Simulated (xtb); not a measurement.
xtb input:

```bash
xtb mol.xyz --gfn 2 --sp --chrg 0 --uhf 1
```
mol.xyz:
```
22

C     -1.81506966    -1.94650012     0.34855626
C     -1.06912808    -0.80710799     0.93647513
C     -0.48432639     0.17549636    -0.09443921
C      0.08766033     1.40904946     0.61565692
C      0.61973531     2.49146093    -0.31948032
C      0.51764955    -0.50716187    -1.04126043
C      1.80599488    -0.99919792    -0.38431152
H     -1.89041433    -2.89539129     0.86077646
H     -2.41186129    -1.80919934    -0.54426639
H     -1.73715533    -0.23167293     1.59899450
H     -0.27504393    -1.17559742     1.59360080
H     -1.32046229     0.51794920    -0.71775459
H     -0.70103503     1.83558278     1.24284834
H      0.87952665     1.09860039     1.30430748
H      1.48895011     2.15057234    -0.88405163
H     -0.14293111     2.79723468    -1.04024331
H      0.92080836     3.37822442     0.24119655
H      0.01455993    -1.35421607    -1.51482669
H      0.76898950     0.18394638    -1.84937933
H      2.37597333    -0.18019934     0.05813420
H      1.60575169    -1.72729981     0.40365817
H      2.44924811    -1.48476687    -1.12017564
```

**Question.** Predict the final energy.

**Answer.** -22.55541 Eh (GFN2-xTB).
